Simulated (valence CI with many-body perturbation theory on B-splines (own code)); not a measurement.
**Energy levels of Mt²⁸⁺**

Calculated by valence CI with perturbative core correlation (CI+MBPT): three valence electrons over a frozen Dirac-Fock core [Xe] 4f14 5d10, radial functions for each j: 7 s, 7 p, 7 d, 7 f, 4 g, 2 h, with the one-electron correlation potential Σ1 (screened to all orders), the two-electron term Σ2, the three-electron term Σ3, Breit, model QED; selected single and double excitations, second order for the rest, scaled by the run's own slope (own B-spline code, finite nucleus).

No measured spectrum was set against this ion. As an estimate, large intervals hold to a few tenths of a per cent, small ones and those within an open d or f shell to about a per cent. Excitations out of the core, of the other parity, are not computed and may begin above about 150 eV (a cautious bound); beyond it only levels of the ground parity were kept, without lifetimes. The start configuration was taken from a lighter ion of the sequence.

Levels 136 to 180 of 184, with energies above the lowest level, (5f5/2^3) J=9/2. "Leading %" is the weight of the configuration and term that name the level; weights of strongly mixed levels are sums over their largest components and can fall short. In the jj column 3d3/2^4 stands for four electrons in 3d with j = 3/2. Lifetimes count E1, E2, E3, M1 and M2 decay at the calculated energies, and are blank where another channel may lead or the interval is too uncertain; long ones can be off by a factor of two.

```
No.  Configuration  Term     J  E (cm⁻¹)  Leading %  Lifetime      g                 Leading jj
136          5f²6p   ⁴D°   7/2   1077100         46   4.06 ps  1.198   5f5/2 5f7/2 6p3/2 (96 %)
137         5f6s6p    ²G   7/2   1083000         70   2.78 ps  0.939      5f5/2 6s 6p3/2 (98 %)
138          5f²6p   ²D°   5/2   1086500         42   4.06 ps  1.122   5f5/2 5f7/2 6p3/2 (93 %)
139         5f6s6p    ²D   3/2   1088200         67   2.79 ps  0.804      5f5/2 6s 6p3/2 (94 %)
140          5f²6p   ⁴D°   5/2   1089000         51   4.01 ps  1.409   5f5/2 5f7/2 6p3/2 (98 %)
141          5f²6p   ²H°   9/2   1090900         44   3.92 ps  1.030   5f5/2 5f7/2 6p3/2 (75 %)
142          5f²6p   ²D°   3/2   1093300         50   4.08 ps  1.090   5f5/2 5f7/2 6p3/2 (91 %)
143         5f6s6p    ⁴G  11/2   1094100        100   40.1 ns  1.271     5f7/2 6s 6p3/2 (100 %)
144         5f6s6p    ⁴F   9/2   1094900         53    169 ps  1.230      5f7/2 6s 6p3/2 (94 %)
145         5f6s6p    ²F   7/2   1095100         35    117 ps  1.217      5f7/2 6s 6p3/2 (98 %)
146          5f²6p   ²P°   1/2   1101900         58   4.05 ps  0.953   5f5/2 5f7/2 6p3/2 (85 %)
147          5f²6p   ²I°  13/2   1103800         45   4.10 ps  1.129       5f7/2^2 6p3/2 (95 %)
148         5f6s6p    ²F   5/2   1106500         41   33.4 ps  1.083      5f7/2 6s 6p3/2 (94 %)
149          5f²6p   ²H°  11/2   1108100         49   4.12 ps  1.133       5f7/2^2 6p3/2 (95 %)
150          5f²6p   ⁴F°   9/2   1109400         36   4.03 ps  1.137       5f7/2^2 6p3/2 (85 %)
151          5f²6p   ²F°   5/2   1112100         40   3.97 ps  1.078       5f7/2^2 6p3/2 (98 %)
152          5f²6p   ²H°  11/2   1114500         43   4.04 ps  1.128       5f7/2^2 6p3/2 (93 %)
153          5f²6p   ²K°  15/2   1117200         60   4.23 ps  1.117       5f7/2^2 6p3/2 (77 %)
154          5f²6p   ²F°   7/2   1117700         52   4.06 ps  1.144       5f7/2^2 6p3/2 (97 %)
155         5f6s6p    ²D   3/2   1121400         87   43.9 ps  0.834      5f7/2 6s 6p3/2 (94 %)
156          6s²6p   ²P°   3/2   1122300         87   36.6 ps  1.312          6s^2 6p3/2 (87 %)
157          5f²6p   ²P°   1/2   1130800         73   4.06 ps  0.852       5f7/2^2 6p3/2 (85 %)
158         5f6s6p    ²F   7/2   1132600         65   2.71 ps  1.116      5f7/2 6s 6p3/2 (98 %)
159          5f²6p   ²H°   9/2   1134700         41   3.92 ps  1.041       5f7/2^2 6p3/2 (89 %)
160          5f²6p   ²F°   7/2   1136100         48   4.08 ps  1.236       5f7/2^2 6p3/2 (98 %)
161         5f6s6p    ²G   9/2   1141100         80   2.80 ps  1.130      5f7/2 6s 6p3/2 (99 %)
162          5f²6p   ²P°   3/2   1143400         51   4.22 ps  1.235       5f7/2^2 6p3/2 (88 %)
163         5f6s6p    ²D   5/2   1146900         76   2.66 ps  1.176      5f7/2 6s 6p3/2 (99 %)
164          5f²6p   ²D°   5/2   1147600         54   4.07 ps  1.240       5f7/2^2 6p3/2 (97 %)
165          5f²6p   ²P°   3/2   1192700         74   4.25 ps  1.321       5f7/2^2 6p3/2 (87 %)
166          5f6p²   ²G°   7/2   1418400         53            0.939   5f5/2 6p1/2 6p3/2 (98 %)
167          5f6p²   ⁴G°   5/2   1419000         47            0.914  5f5/2 6p1/2 6p3/2 (100 %)
168          5f6p²   ⁴F°   3/2   1429300         59            0.642  5f5/2 6p1/2 6p3/2 (100 %)
169          5f6p²   ²F°   5/2   1435400         61            0.965   5f5/2 6p1/2 6p3/2 (97 %)
170          5f6p²   ²H°   9/2   1436000         55            1.008   5f5/2 6p1/2 6p3/2 (96 %)
171          5f6p²   ²F°   7/2   1442100         35            1.096   5f5/2 6p1/2 6p3/2 (95 %)
172          5f6p²   ²D°   3/2   1446000         56            0.854   5f5/2 6p1/2 6p3/2 (97 %)
173          5f6p²   ²P°   1/2   1453500         62            0.418   5f5/2 6p1/2 6p3/2 (97 %)
174          5f6p²   ⁴D°   7/2   1484000         47            1.179   5f7/2 6p1/2 6p3/2 (96 %)
175          5f6p²   ²D°   5/2   1486400         50            1.211   5f7/2 6p1/2 6p3/2 (98 %)
176          5f6p²   ⁴G°   9/2   1486700         42            1.225   5f7/2 6p1/2 6p3/2 (99 %)
177          5f6p²   ²F°   7/2   1492700         67            1.109   5f7/2 6p1/2 6p3/2 (97 %)
178          5f6p²   ²G°   9/2   1494100         70            1.125   5f7/2 6p1/2 6p3/2 (96 %)
179          5f6p²   ²H°  11/2   1499300         63            1.152   5f7/2 6p1/2 6p3/2 (97 %)
180          5f6p²   ²P°   3/2   1510200         53            1.114   5f7/2 6p1/2 6p3/2 (97 %)
```

Where two levels of one J and parity lie close, their mixing, g and order are uncertain.

Timing: the run behind this took 81 s on one thread of Intel Xeon at 2.3 GHz. The host was shared, so the time is rough.
